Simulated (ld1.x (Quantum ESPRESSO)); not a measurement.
Building the TM potential for Tm (Z = 69) (PBE, fully relativistic).

thulium (Tm), norm-conserving Troullier–Martins (Kleinman–Bylander form), made with ld1.x (Quantum ESPRESSO) 7.5 (PBE, fully relativistic). Core [Kr] 4d10, reference 4f12 5s2 5p6 5d1 6s2 6p0. Waves: 5p (bound): rc 1.80 bohr; 5d (bound): rc 2.45 bohr; 4f (bound): rc 1.10 bohr; 5s (bound): rc 1.35 bohr. Local part: the s channel. Core correction: none.

Open shells are filled in proportion to 2j + 1 (rel_dist='average').

Occupied shells without a wave of their own: 6s. They enter only through the test configuration that unscreens the potential.

All-electron outer shells of the reference configuration (PBE, scalar-relativistic, ld1.x):

```
shell  level (eV)  outermost node (bohr)  outermost maximum (bohr)
   4p     -333.90                   0.26                      0.49
   4d     -178.99                   0.24                      0.50
   5s      -57.66                   0.59                      1.08
   5p      -30.39                   0.63                      1.24
   4f       -9.57                      –                      0.49
   6s       -4.49                   1.46                      3.17
   5d       -1.97                   0.71                      1.87
   6p       -1.34                   1.78                      4.39
```

Q: Does this generation succeed?

A: No. ld1.x (Quantum ESPRESSO) 7.5 stopped with "run_pseudo: Errors in PS-KS equation": the pseudo-atom solver did not find the valence states with the expected number of nodes, which is the usual sign of a ghost state.

Timing: the calculation behind this lasted 1.1 s of wall time on one thread (processor not recorded).
